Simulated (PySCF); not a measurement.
## Ionisation energy of Bk⁸⁶⁺ by level of theory

Bk⁸⁶⁺ [Ne] 3s1 (2S) → Bk⁸⁷⁺ [Ne] (1S), as a difference of total energies. Calculation: PySCF 2.14, in an even-tempered Gaussian basis (16 s from 33 bohr⁻², ratio 2.5; 13 p from 43 bohr⁻², ratio 2.5; 4 d from 150 bohr⁻², ratio 2.7; 4 f from 230 bohr⁻², ratio 2.7); the spin-free X2C one-electron Hamiltonian (Gaussian nucleus). Correlated levels: outer shells: 1s2 frozen; virtual orbitals above 40 to 60 times the deepest correlated orbital energy dropped. The calculations carry no spin-orbit coupling.

```
                method  ionisation energy (eV)
                   UHF                 13929.0
    MP2 (outer shells)                 13929.9
SCS-MP2 (outer shells)                 13929.8
   CCSD (outer shells)                 13929.9
CCSD(T) (outer shells)                 13929.9
```

Breit and QED terms and the two-electron picture change are absent.

For comparison: 13910 ± 240 eV (theoretical estimate listed by NIST; NIST Atomic Spectra Database, ionization energies).
